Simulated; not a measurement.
`[NH2][AlH][CH2][GeH3]` + `C=NBC` → `C=N[BH][AlH][NH2]` + `C[CH2][GeH3]`  (redistribution)

Calculated with an electronic-structure code (gas phase, PBE0-D4/def2-TZVP geometries, no zero-point term in ΔE). CCSD(T)/CBS is the MP2 limit (def2-TZVPP, def2-QZVPP) plus CCSD(T) − MP2 in def2-TZVPP, frozen cores. Functionals use def2-TZVPP. For Ge outer-core shells are correlated without core-valence functions, which leaves a few kJ/mol of doubt a bond. Scalar relativity is left out up to krypton. One conformer a species, not always the lowest.

| level | ΔE (kJ/mol) |
| --- | --- |
| r2SCAN | 71.1 |
| SCS-MP2/def2-TZVPP | 78.6 |

Task: What does CCSD(T)/CBS give? (Estimate.)

Result: Computed: +74.4 kJ/mol. The listed levels differ from it by -3.3, 4.2 kJ/mol.

Largest T1 diagnostic among the species: 0.017.

From PBE to PBE0 (25 % exact exchange), in def2-TZVPP and without D4, ΔE moves by +8.2 kJ/mol. In def2-TZVPP, CCSD(T) changes the Hartree–Fock value by −11.9 kJ/mol (the triples alone add −2.4 kJ/mol) and MP2 changes it by −4.4 kJ/mol.

CCSD(T)/CBS has its own doubt, a few kJ/mol and more with outer-core shells, so smaller differences from it don't rank the levels.

Wall-clock times of runs on species here (10 to 12 atoms): PBE0-D4/def2-TZVPP single point (4 runs), 1.4 to 3.5 s each; PBE0-D4/def2-TZVP vibrational analysis (3 runs), 61 s to 1.9 min each. They ran on 2 to 4 threads of Arm Neoverse V2 or Intel Xeon 6975P-C (where recorded). Some hosts were shared, and the program was a development build.
